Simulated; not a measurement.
All-electron atom: Lr36+ in [Kr] 4d10 4f14 5s2 5p5 (the NIST ground configuration).

Method: scalar-relativistic Kohn-Sham, exchange-only LDA, spin-polarised, spherical densities, point nucleus; open shells are filled with parallel spins first (spin-orbit coupling, left out, can overturn this in heavy ions); computed with a radial shooting solver on a logarithmic mesh with Libxc functionals.

Energy parts (eV):
total: -1004394.26
kinetic: 1262376.02
electron-nucleus: -2535598.25
Hartree: 282618.75
exchange: -13790.77

Orbitals (lengths in bohr, moments of r in powers of bohr; r(max) is where P^2 peaks):
| orbital | occ. | eigenvalue (eV) | r(max) |
|---|---|---|---|
| 1s up | 1 | -155426.7 | 0.006458 |
| 1s down | 1 | -155426.2 | 0.006458 |
| 2s up | 1 | -31365.00 | 0.04004 |
| 2s down | 1 | -31364.71 | 0.04004 |
| 2p up | 3 | -25008.26 | 0.03567 |
| 2p down | 3 | -25007.87 | 0.03567 |
| 3s up | 1 | -9047.284 | 0.1145 |
| 3s down | 1 | -9046.962 | 0.1145 |
| 3p up | 3 | -7327.289 | 0.1205 |
| 3p down | 3 | -7326.949 | 0.1205 |
| 3d up | 5 | -6113.979 | 0.09904 |
| 3d down | 5 | -6113.655 | 0.09904 |
| 4s up | 1 | -3259.669 | 0.2528 |
| 4s down | 1 | -3259.166 | 0.2528 |
| 4p up | 3 | -2695.124 | 0.2760 |
| 4p down | 3 | -2694.560 | 0.2760 |
| 4d up | 5 | -2229.281 | 0.2775 |
| 4d down | 5 | -2228.656 | 0.2775 |
| 4f up | 7 | -1772.922 | 0.2342 |
| 4f down | 7 | -1772.311 | 0.2342 |
| 5s up | 1 | -1542.861 | 0.4966 |
| 5s down | 1 | -1540.489 | 0.4963 |
| 5p up | 3 | -1334.796 | 0.5484 |
| 5p down | 2 | -1332.213 | 0.5482 |
| 5d up | 0 | -1146.019 | 0.5853 |
| 5d down | 0 | -1143.444 | 0.5851 |
| 6s up | 0 | -905.0025 | 0.8576 |
| 6s down | 0 | -903.4199 | 0.8581 |

The highest occupied level is 5p down at -1332.2 eV. Spin moment in Bohr magnetons: 1. For comparison, the ionisation energy in NIST's Atomic Spectra Database is 1320 eV (theoretical). In exact Kohn-Sham theory the highest level is minus the ionisation energy, but local and semilocal functionals leave it too shallow, through self-interaction and a potential that decays too fast; potentials with the right tail come closer. The density falls to 0.001 e/bohr^3 at r = 1.26 bohr. Summed over all electrons, <r^2> = 5.608 bohr^2, which gives a Langevin (diamagnetic) susceptibility term of -4.44 x 10^-6 cm^3/mol.

Time and hardware: the calculation behind this took 0.29 s (wall time) on one thread (processor not recorded).
